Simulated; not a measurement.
Computed with an electronic-structure code on PBE0-D4/def2-TZVP structures; ΔE is electronic, products minus reactants. CBS: MP2 limit from def2 TZ/QZ plus the TZ coupled-cluster correction, frozen cores. Functionals use def2-TZVPP. B3LYP here is the variant with VWN-RPA as its local correlation; programs differ in this. Elements past krypton have def2 core potentials. For Br, Sn outer-core shells are correlated without core-valence functions, which leaves a few kJ/mol of doubt a bond. Scalar relativity is left out up to krypton. One conformer a species, not always the lowest.

Consider the formal exchange of groups at the Si–Sn bond: `CC[SiH2][SnH3]` + `Brc1ccccc1` → `CC[SiH2]Br` + `[SnH3][c]1ccccc1`.

```tsv
level	ΔE (kJ/mol)	difference from CCSD(T)/CBS
PBE-D4	-82.0	22.1
r2SCAN-D4	-93.8	10.3
PBE0-D4	-90.3	13.8
B3LYP-D4	-94.3	9.8
ωB97X-V	-99.0	5.1
ωB97M-V	-101.7	2.4
B2PLYP	-100.7	3.4
PBE	-82.5	21.6
r2SCAN	-93.9	10.2
PBE0	-90.7	13.4
B3LYP	-95.0	9.1
HF/def2-TZVPP	-118.5	-14.4
MP2/def2-TZVPP	-106.7	-2.6
SCS-MP2/def2-TZVPP	-107.1	-3.0
CCSD/def2-TZVPP	-104.1	0.0
CCSD(T)/def2-TZVPP	-101.9	2.2
HF/def2-QZVPP	-119.4	-15.3
MP2/def2-QZVPP	-108.3	-4.2
SCS-MP2/def2-QZVPP	-108.6	-4.5
HF/CBS(def2)	-119.6	-15.5
MP2/CBS(def2)	-108.9	-4.8
CCSD/CBS(def2)	-106.2	-2.1
CCSD(T)/CBS	-104.1	0
```

Largest T1 diagnostic among the species: 0.012.

In def2-TZVPP, CCSD(T) changes the Hartree–Fock value by +16.6 kJ/mol (the triples alone add +2.2 kJ/mol) and MP2 changes it by +11.8 kJ/mol. From PBE to PBE0 (25 % exact exchange), in def2-TZVPP and without D4, ΔE moves by −8.3 kJ/mol.

CCSD(T)/CBS has its own doubt, a few kJ/mol and more with outer-core shells, so smaller differences from it don't rank the levels.

Wall-clock times of runs on species here (11 to 15 atoms): PBE0-D4/def2-TZVPP single point (4 runs), 1.6 to 28 s each on 2 to 4 threads, plus one NVIDIA H100 GPU for 3 of the runs; PBE0-D4/def2-TZVP vibrational analysis (3 runs), 1.9 to 2.9 min each on 2 to 4 threads, plus one NVIDIA H100 GPU for 2 of the runs. They ran on AMD EPYC 7R13 or Intel Xeon Platinum 8581C (where recorded). Some hosts and some GPUs were shared, so the times are rough. The program was a development build.
